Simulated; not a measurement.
Correlation energies from several functionals, in hartree. Species: Sr+ [Kr] 5s1; Hg2+ [Xe] 4f14 5d10; Ca2+ [Ar]; Ge3+ [Ar] 3d10 4s1. All-electron calculation, non-relativistic Kohn-Sham, LDA (Slater exchange, Perdew-Wang correlation), spin-polarised, spherical densities, point nucleus. Program: a radial shooting solver on a logarithmic mesh with Libxc functionals. Every spin shell is full or empty, so the densities are truly spherical. Functionals are evaluated on that one density, not self-consistently.

[
 {"functional": "PW92", "Sr+": "-3.4028", "Hg2+": "-8.2424", "Ca2+": "-1.5123", "Ge3+": "-2.7111"},
 {"functional": "VWN5", "Sr+": "-3.4181", "Hg2+": "-8.2761", "Ca2+": "-1.5193", "Ge3+": "-2.7242"},
 {"functional": "PZ", "Sr+": "-3.4007", "Hg2+": "-8.2488", "Ca2+": "-1.5095", "Ge3+": "-2.7066"},
 {"functional": "Wigner", "Sr+": "-1.9395", "Hg2+": "-4.2435", "Ca2+": "-0.94677", "Ge3+": "-1.5366"},
 {"functional": "Chachiyo", "Sr+": "-3.3551", "Hg2+": "-8.1529", "Ca2+": "-1.4864", "Ge3+": "-2.6718"},
 {"functional": "PBEsol", "Sr+": "-2.0850", "Hg2+": "-5.4303", "Ca2+": "-0.85791", "Ge3+": "-1.6309"},
 {"functional": "LYP", "Sr+": "-1.8092", "Hg2+": "-4.2864", "Ca2+": "-0.78880", "Ge3+": "-1.4365"},
 {"functional": "P86", "Sr+": "-2.0791", "Hg2+": "-5.4468", "Ca2+": "-0.84162", "Ge3+": "-1.6155"},
 {"functional": "revTPSS", "Sr+": "-1.8523", "Hg2+": "-4.8920", "Ca2+": "-0.75963", "Ge3+": "-1.4463"},
 {"functional": "Tao-Mo", "Sr+": "-1.7454", "Hg2+": "-4.7484", "Ca2+": "-0.68525", "Ge3+": "-1.3616"}
]

Run times: 4 timed runs behind this needed 0.15 to 0.33 s of wall time each, on one thread (processor not recorded).
